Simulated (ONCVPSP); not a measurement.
PBE ONCV dataset for curium, scalar-relativistic all-electron reference.

Input for ONCVPSP 4.0.1:

```
# ATOM AND REFERENCE CONFIGURATION
# atsym  z   nc   nv     iexc    psfile
  Cm 96.00   12    6        4      upf
#
#   n    l    f
    1    0    2.00
    2    0    2.00
    2    1    6.00
    3    0    2.00
    3    1    6.00
    3    2   10.00
    4    0    2.00
    4    1    6.00
    4    2   10.00
    4    3   14.00
    5    0    2.00
    5    1    6.00
    5    2   10.00
    5    3    7.00
    6    0    2.00
    6    1    6.00
    6    2    1.00
    7    0    1.00
#
# PSEUDOPOTENTIAL AND OPTIMIZATION
# lmax
    3
#
#   l,   rc,      ep,       ncon, nbas, qcut
    0    2.25    0.00    4    8    5.80
    1    1.70    0.00    4    8    4.70
    2    1.45    0.00    4    9    9.10
    3    1.40    0.00    4    9   10.00
#
# LOCAL POTENTIAL
# lloc, lpopt,  rc(5),   dvloc0
    4    4    1.15   -1.00
#
# VANDERBILT-KLEINMAN-BYLANDER PROJECTORs
# l, nproj, debl
    0    2    2.80
    1    2    3.50
    2    2    1.70
    3    1    0.90
#
# MODEL CORE CHARGE
# icmod, fcfact, rcfact
    3    2.75    1.60
#
# LOG DERIVATIVE ANALYSIS
# epsh1, epsh2, depsh
   -6.00    5.00    0.04
#
# OUTPUT GRID
# rlmax, drl
    6.00    0.01
#
# TEST CONFIGURATIONS
# ncnf
    4
# nvcnf
#   n    l    f
    6
    5    2   10.00
    5    3    7.00
    6    0    2.00
    6    1    6.00
    6    2    1.00
    7    0    2.00
#
    6
    5    2   10.00
    5    3    7.00
    6    0    2.00
    6    1    6.00
    6    2    1.00
    7    0    0.00
#
    6
    5    2   10.00
    5    3    7.00
    6    0    2.00
    6    1    6.00
    6    2    0.00
    7    0    0.00
#
    6
    5    2   10.00
    5    3    7.00
    6    0    2.00
    6    1    6.00
    6    2    2.00
    7    0    1.00
#
```

Command:

```bash
oncvpsp.x < Cm.dat > Cm.out
```

Output (shortened: citation, most of the input echo, consistency checks and plot data are left out):

```
ONCVPSP  (Optimized Norm-Conservinng Vanderbilt PSeudopotential)
scalar-relativistic version 4.0.1

#   n    l    f        energy (Ha)
    1    0    2.00    -4.7403817E+03
    2    0    2.00    -9.0133230E+02
    2    1    6.00    -7.3612279E+02
    3    0    2.00    -2.3095495E+02
    3    1    6.00    -1.8560323E+02
    3    2   10.00    -1.4906846E+02
    4    0    2.00    -6.0590988E+01
    4    1    6.00    -4.5817679E+01
    4    2   10.00    -3.1922299E+01
    4    3   14.00    -1.7519504E+01
    5    0    2.00    -1.3991984E+01
    5    1    6.00    -9.3310496E+00
    5    2   10.00    -4.6841393E+00
    5    3    7.00    -4.8560175E-01
    6    0    2.00    -2.2963686E+00
    6    1    6.00    -1.1898609E+00
    6    2    1.00    -2.8776700E-01
    7    0    1.00    -3.6333840E-01

Reference configufation results
  iterations    30
  all-electron total energy (Ha)   -3.12253936D+04

Begin loop to  construct optimized pseudo wave functions
and semi-local pseudopoentials for all angular momenta

Calculating optimized projector #   1

 for l=   0

    Fraction of norm inside rc  0.969181
    Optimizing pswf for qcut=   5.80 a_B^-1,  ecut=  16.81 Ha
    Residual kinetic energy error=  9.13D-07 Ha

    Energy error per electron        Cutoff
         Ha          eV             Ha
         0.01000     0.27211        8.43
         0.00100     0.02721       11.28
         0.00010     0.00272       13.39
         0.00001     0.00027       15.20

Calculating optimized projector #   2

 for l=   0

    Fraction of norm inside rc  0.104085
    Optimizing pswf for qcut=   5.80 a_B^-1,  ecut=  16.81 Ha
    Residual kinetic energy error=  2.25D-06 Ha

    Energy error per electron        Cutoff
         Ha          eV             Ha
         0.01000     0.27211        7.21
         0.00100     0.02721       10.95
         0.00010     0.00272       13.49
         0.00001     0.00027       15.76

   Wellstate for l =  1  n =  8
     eigenvalue =   2.3101
     asymptotic potential =   2.8101
     half-point radius =  3.1716

Calculating optimized projector #   1

 for l=   1

    Fraction of norm inside rc  0.562545
    Optimizing pswf for qcut=   4.71 a_B^-1,  ecut=  11.10 Ha
    Residual kinetic energy error=  6.34D-03 Ha

    Energy error per electron        Cutoff
         Ha          eV             Ha
         0.01000     0.27211        9.99
         0.00100     0.02721       40.36
         0.00010     0.00272       68.92
         0.00001     0.00027       87.14

Calculating optimized projector #   2

 for l=   1

    Fraction of norm inside rc  0.071282
    Optimizing pswf for qcut=   4.71 a_B^-1,  ecut=  11.10 Ha
    Residual kinetic energy error=  1.13D-02 Ha

    Energy error per electron        Cutoff
         Ha          eV             Ha
         0.01000     0.27211       11.30
         0.00100     0.02721       24.75
         0.00010     0.00272       57.77
         0.00001     0.00027       75.32

Calculating optimized projector #   1

 for l=   2

    Fraction of norm inside rc  0.976946
    Optimizing pswf for qcut=   9.11 a_B^-1,  ecut=  41.53 Ha
    Residual kinetic energy error=  3.13D-04 Ha

    Energy error per electron        Cutoff
         Ha          eV             Ha
         0.01000     0.27211       33.64
         0.00100     0.02721       38.73
         0.00010     0.00272       75.05
         0.00001     0.00027      150.12

Calculating optimized projector #   2

 for l=   2

    Fraction of norm inside rc  0.066787
    Optimizing pswf for qcut=   9.11 a_B^-1,  ecut=  41.53 Ha
    Residual kinetic energy error=  1.66D-04 Ha

    Energy error per electron        Cutoff
         Ha          eV             Ha
         0.01000     0.27211       29.72
         0.00100     0.02721       36.80
         0.00010     0.00272       43.94
         0.00001     0.00027      119.25

Calculating optimized projector #   1

 for l=   3

    Fraction of norm inside rc  0.701589
    Optimizing pswf for qcut=   9.99 a_B^-1,  ecut=  49.85 Ha
    Residual kinetic energy error=  4.04D-04 Ha

    Energy error per electron        Cutoff
         Ha          eV             Ha
         0.01000     0.27211       40.61
         0.00100     0.02721       47.04
         0.00010     0.00272      114.63
         0.00001     0.00027      181.10

Construct Vanderbilt / Kleinmman-Bylander projectors

B matrix Hermiticity error, ll=   0
   1   2    2.3778E-04

  Orthonormal projector coefficients  1.2060E+01  1.4774E+00

B matrix Hermiticity error, ll=   1
   1   2   -4.5905E-04

  Orthonormal projector coefficients  1.2181E+01  2.1620E+00

B matrix Hermiticity error, ll=   2
   1   2    9.3117E-04

  Orthonormal projector coefficients -2.8131E+00 -1.2287E+00

Model core correction analysis
  based on d2Exc/dn_idn_j

d2excae - all-electron derivatives

   -2.567480D-02   -1.568739D-02   -8.305537D-03   -4.039770D-03
   -9.842088D-04   -8.282885D-04
   -1.568744D-02   -1.580588D-02   -1.539740D-02   -1.150899D-02
   -4.698502D-03   -2.500262D-03
   -8.305444D-03   -1.539723D-02   -2.233174D-02   -1.768224D-02
   -5.359520D-03   -1.757385D-03
   -4.039727D-03   -1.150879D-02   -1.768219D-02   -1.993152D-02
   -1.103725D-02   -4.293840D-03
   -9.842024D-04   -4.698232D-03   -5.359240D-03   -1.103678D-02
   -1.998678D-02   -2.080381D-02
   -8.282881D-04   -2.499600D-03   -1.756777D-03   -4.291635D-03
   -2.080622D-02   -3.031915D-02

d2excps - pseudofunction derivatives with no core correction

   -3.714636D-02   -2.040323D-02   -1.505727D-02   -5.716058D-03
   -1.634968D-03   -1.546505D-03
   -2.040343D-02   -1.858413D-02   -1.769678D-02   -1.296825D-02
   -4.887486D-03   -2.650295D-03
   -1.505738D-02   -1.769671D-02   -1.955605D-02   -1.657654D-02
   -5.316622D-03   -1.599012D-03
   -5.716063D-03   -1.296807D-02   -1.657641D-02   -1.991627D-02
   -1.101813D-02   -4.239897D-03
   -1.634993D-03   -4.887213D-03   -5.316333D-03   -1.101767D-02
   -2.004381D-02   -2.084368D-02
   -1.546527D-03   -2.649634D-03   -1.598405D-03   -4.237689D-03
   -2.084609D-02   -3.030439D-02

rms 2nd derivative error    2.923256E-03

rmatch, rhocmatch    0.6753   46.6281

Teter function model core charge with specified parameters

d2excps - pseudofunction derivatives with core correction

   -2.590754D-02   -1.588080D-02   -1.200230D-02   -4.983760D-03
   -1.094711D-03   -1.134040D-03
   -1.588084D-02   -1.613720D-02   -1.602392D-02   -1.247327D-02
   -4.752333D-03   -2.463663D-03
   -1.200229D-02   -1.602385D-02   -1.826999D-02   -1.615866D-02
   -5.218138D-03   -1.457530D-03
   -4.983734D-03   -1.247308D-02   -1.615852D-02   -1.977153D-02
   -1.100943D-02   -4.197615D-03
   -1.094706D-03   -4.752061D-03   -5.217847D-03   -1.100895D-02
   -2.000858D-02   -2.082410D-02
   -1.134042D-03   -2.462998D-03   -1.456919D-03   -4.195408D-03
   -2.082651D-02   -3.028616D-02

rms 2nd derivative error    1.220508E-03

Pseudoatom total energy -316.398420

Diagnostic tests using Vanderbilt-Kleinman-Bylander pseudopotentials
  1 or more projectors used as specified by nproj input data

   l    rcore       rmatch      e in        delta e   norm test  slope test

   0   2.2610852   2.3297367  -2.2963686   0.0000874   1.0041358   1.0041546
   0   2.2610852   2.3297367  -0.3633384   0.0000019   1.0000275   1.0000211

   1   1.7069148   1.7587404  -1.1898609  -0.0000087   1.0000937   1.0001155
   1   1.7069148   1.7587404   2.3101392   0.0000221   1.0007296   1.0007296

   2   1.4523335   1.4964295  -4.6841393  -0.0000202   1.0004994   1.0004969
   2   1.4523335   1.4964295  -0.2877670   0.0000227   1.0000997   1.0000845

   3   1.4011301   1.4436715  -0.4856017   0.0000087   1.0000060   0.9999935

 Testing for bound ghosts
   n   l    E NL Schr. Eq   E Basis Diag.   E Cutoff

       0                       -2.320262     51.87  WARNING - GHOST(-)
   1   0       -2.296281       -2.296276     51.87
   2   0       -0.363336       -0.352163     51.87

   2   1       -1.189870       -1.189517    103.66

   3   2       -4.684159       -4.684157    211.73
   4   2       -0.287744       -0.211578    211.73

   4   3       -0.485593       -0.482886    198.01

 Testing for highly-localized positive-energy ghosts
       l    <radius>/rc     E Basis Diag.   E Cutoff

       1        0.339371        4.052739    103.66  WARNING - GHOST(+)

Test configuration 0

   n   l     f        eae           eps        diff
   1   0  2.0000-4740.38169311
   2   0  2.0000 -901.33230017
   2   1  6.0000 -736.12279464
   3   0  2.0000 -230.95495246
   3   1  6.0000 -185.60323064
   3   2 10.0000 -149.06846491
   4   0  2.0000  -60.59098764
   4   1  6.0000  -45.81767896
   4   2 10.0000  -31.92229946
   4   3 14.0000  -17.51950372
   5   0  2.0000  -13.99198447
   5   1  6.0000   -9.33104959
   5   2 10.0000   -4.68413929   -4.68415944   -2.02D-05
   5   3  7.0000   -0.48560175   -0.48559310    8.65D-06
   6   0  2.0000   -2.29636862   -2.29628124    8.74D-05
   6   1  6.0000   -1.18986085   -1.18986956   -8.71D-06
   6   2  1.0000   -0.28776700   -0.28774432    2.27D-05
   7   0  1.0000   -0.36333840   -0.36333649    1.91D-06

    Total energies and differences
      AE_ref= -3.12253936D+04  AE_tst= -3.12253936D+04  dif=  0.00D+00
      PS_ref= -3.16398420D+02  PS_tst= -3.16398420D+02  dif=  6.82D-13
      PSP excitation error= -6.82D-13

Test configuration 1

psatom: WARNING lschvkbb convergence error n,l,iter=   1   0  10
ea(ii),et,emin,emax -2.263157E+00 -2.300791E+00 -2.300791E+00 -2.300791E+00
run_config: WARNING for fully non-local PS atom, stg. 1
 WARNING no output for configuration 2

Test configuration 2

psatom: WARNING lschvkbb convergence error n,l,iter=   1   0  17
ea(ii),et,emin,emax -2.365260E+00 -2.417863E+00 -2.417863E+00 -2.417863E+00
run_config: WARNING for fully non-local PS atom, stg. 1
 WARNING no output for configuration 3

Test configuration 3

   n   l     f        eae           eps        diff
   1   0  2.0000-4741.03143186
   2   0  2.0000 -901.98129362
   2   1  6.0000 -736.77184659
   3   0  2.0000 -231.60077760
   3   1  6.0000 -186.24901229
   3   2 10.0000 -149.71455155
   4   0  2.0000  -61.23661601
   4   1  6.0000  -46.46330931
   4   2 10.0000  -32.56791881
   4   3 14.0000  -18.16482413
   5   0  2.0000  -14.63696969
   5   1  6.0000   -9.97636919
   5   2 10.0000   -5.33037567   -5.33538047   -5.00D-03
   5   3  7.0000   -1.12826097   -1.12878484   -5.24D-04
   6   0  2.0000   -2.94370666   -2.94243614    1.27D-03
   6   1  6.0000   -1.82475863   -1.82361185    1.15D-03

    Total energies and differences
      AE_ref= -3.12253936D+04  AE_tst= -3.12242335D+04  dif=  1.16D+00
      PS_ref= -3.16398420D+02  PS_tst= -3.15237701D+02  dif=  1.16D+00
      PSP excitation error= -6.04D-04

Test configuration 4

psatom: WARNING lschvkbb convergence error n,l,iter=   1   0  12
ea(ii),et,emin,emax -2.245006E+00 -2.282349E+00 -2.282349E+00 -2.282349E+00
run_config: WARNING for fully non-local PS atom, stg. 1
 WARNING no output for configuration 5
```

Note: ghosts flagged at negative energy: s at -63.1 eV; GHOST(+) flagged for p at 110.3 eV. A true bound ghost makes a file unfit for plane-wave use.

The run took about 5.1 s on one core of a shared server CPU.
